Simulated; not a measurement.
Input:

```yaml
crystal:
  periodic: [false, false, false]
  atoms:
    - { symbol: B, position_ang: [0.029149, -0.658568, -0.117917] }
    - { symbol: F, position_ang: [-0.453628, 0.993188, 1.741422] }
    - { symbol: H, position_ang: [1.149817, -0.274899, -0.086782] }
    - { symbol: Cl, position_ang: [-1.09089, -0.05702, -1.366799] }
    - { symbol: "N", position_ang: [-0.452573, -1.701906, 0.794842] }
    - { symbol: H, position_ang: [-1.343299, -2.115792, 0.603622] }
    - { symbol: C, position_ang: [0.4003, -2.455269, 1.696065] }
    - { symbol: H, position_ang: [0.622579, -3.454016, 1.312664] }
    - { symbol: H, position_ang: [1.342029, -1.926366, 1.832333] }
    - { symbol: H, position_ang: [-0.067475, -2.565667, 2.677987] }
    - { symbol: H, position_ang: [-0.85471, 0.201115, 1.942463] }
basis:
  gaussian: { orbitals: cc-pVDZ }
hamiltonian:
  xc: hf
relax:
  f_tol: 0.03
  max_steps: 50
output:
  orbitals: {}
```

Run as:

```bash
$ dft run input.yaml --threads 2 --pin off --max-ram 3072MiB --backend cpu --events-out ev --progress --plain --runs-dir out
```

Hardware: 2 threads of Arm Neoverse V1 (shared host).

Task: Roughly how long does this run take, and how much memory?

Result: 55 s, with a peak of 0.21 GiB, for 24 ionic steps.
